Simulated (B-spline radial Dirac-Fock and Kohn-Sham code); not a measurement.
# Scattering functions of Ti²⁺

System: Ti²⁺ in the configuration [Ar] 3d2, inside a Watson sphere of charge -2 and radius 2.2 Å (a model of the Madelung potential; inside it an electron's potential energy is raised by 13.1 eV).

Input of the calculation (task.json; shells as n, l, electrons):

```json
{"items": [{
  "Z": 22,
  "q": 2,
  "cfg": [[1, 0, 2], [2, 0, 2], [2, 1, 6], [3, 0, 2], [3, 1, 6], [3, 2, 2]],
  "A": 48,
  "rrms": 3.5921,
  "watson": [-2, 2.2],
  "do": ["scatter"],
  "s": [0.0, 0.08, 0.09, 0.11, 0.14, 0.17, 0.21, 0.26, 0.32, 0.39, 0.48, 0.59, 0.73, 0.9, 1.1, 1.36, 1.67, 2.05, 2.52, 3.1, 3.81, 4.69, 5.76],
  "pz": [0, 0.1, 0.14, 0.21, 0.3, 0.43, 0.62, 0.9, 1.3, 1.9, 2.7, 3.9, 5.6, 8.1, 12.0, 17.0, 24.0, 35.0, 50.0, 73.0, 100.0],
  "hv_scatter": [1000, 2000, 5000, 10000, 17479.3, 30000, 200000, 1000000]
}]}
```

Run with: `python xray_run.py task.json out`

These are calculated numbers from a radial atomic solver; the model is Dirac-Fock densities. f₀ is the Fourier transform of the spherical electron density, S the Waller-Hartree incoherent function, and s = sin θ/λ.

| s (Å⁻¹) | f₀ | S |
| --- | --- | --- |
| 0 | 20.000 | 0.000 |
| 0.08 | 19.253 | 0.851 |
| 0.09 | 19.065 | 1.056 |
| 0.11 | 18.640 | 1.508 |
| 0.14 | 17.898 | 2.259 |
| 0.17 | 17.067 | 3.053 |
| 0.21 | 15.884 | 4.115 |
| 0.26 | 14.392 | 5.378 |
| 0.32 | 12.717 | 6.751 |
| 0.39 | 11.048 | 8.143 |
| 0.48 | 9.417 | 9.628 |
| 0.59 | 8.089 | 11.030 |
| 0.73 | 7.056 | 12.324 |
| 0.9 | 6.202 | 13.491 |
| 1.1 | 5.309 | 14.611 |
| 1.36 | 4.195 | 15.796 |
| 1.67 | 3.093 | 16.833 |
| 2.05 | 2.199 | 17.656 |
| 2.52 | 1.621 | 18.267 |
| 3.1 | 1.299 | 18.739 |
| 3.81 | 1.090 | 19.140 |
| 4.69 | 0.887 | 19.481 |
| 5.76 | 0.670 | 19.729 |

f₀ starts at the number of electrons, 20, and has fallen to half at s ≈ 0.45 Å⁻¹. The sum of ⟨r²⟩ over the electrons is 16.55 bohr².
